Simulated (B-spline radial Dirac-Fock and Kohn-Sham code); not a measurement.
Photoelectron lines of Cf⁵⁺ at 302 eV

System: the Cf⁵⁺ ion in the configuration [Rn] 5f7.

Model: Dirac-Hartree-Slater photoionisation with all multipoles and Dirac-Fock thresholds. Program: an atomic code on a B-spline grid. The asymmetry parameter β is from the dipole term alone. Kinetic energies are from the vacuum level. Open shells are spread statistically over j, without multiplet splitting.

The last column is dσ/dΩ = σ/(4π) · [1 − (β/2) P₂(cos θ)] at θ = 90° from the beam of unpolarised light.

```csv
subshell,electrons,binding (eV),kinetic (eV),σ (kb),β,dσ/dΩ (kb/sr)
5d3/2,4,214.2,87.80,115,0.33,9.88
5d5/2,6,201.4,100.6,?,?,?
5f5/2,3,73.50,228.5,55.5,-0.74,3.59
5f7/2,4,71.60,230.4,85.3,-0.63,5.72
6s,2,126.6,175.4,24.1,0.46,2.14
6p1/2,2,98.89,203.1,24.1,0.28,2.05
6p3/2,4,82.25,219.7,63.9,-0.10,4.95
```

Task: What are σ and β for 5d5/2?

Result: σ = 170 kb, the largest of all subshells and 32 % of the total, and β = -0.44, which gives dσ/dΩ = 12.1 kb/sr.

Run: 12 s of CPU time on 1 thread of Neoverse-N1 (shared host), peak memory 0.43 GiB.

Values without a named source are computed, but for edge energies of neutral atoms, which are taken from tables.
